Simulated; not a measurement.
In4+, configuration [Kr] 4d9. All-electron calculation, Dirac Kohn-Sham, PBE, spin-unpolarised, spherical densities, point nucleus; open shells fill j = l - 1/2 first. Program: a radial shooting solver on a logarithmic mesh with Libxc functionals.

Spin-orbit splittings of the eigenvalues, e(l+1/2) - e(l-1/2), with zeta = 2 splitting/(2l+1) and mean radii in bohr:

| shell | occ. | splitting (eV) | zeta (eV) | <r> j=l-1/2 | <r> j=l+1/2 |
|---|---|---|---|---|---|
| 2p | 6 | 210.9 | 140.6 | 0.1085 | 0.1137 |
| 3p | 6 | 38.11 | 25.40 | 0.3393 | 0.3504 |
| 3d | 10 | 7.808 | 3.123 | 0.3222 | 0.3257 |
| 4p | 6 | 6.772 | 4.515 | 0.8929 | 0.9215 |
| 4d | 9 | 0.9489 | 0.3796 | 1.102 | 1.114 |
| 5p | 0 | 0.9647 | 0.6431 | 2.339 | 2.397 |

The calculation behind this needed 0.12 s (wall time) on one thread (processor not recorded).
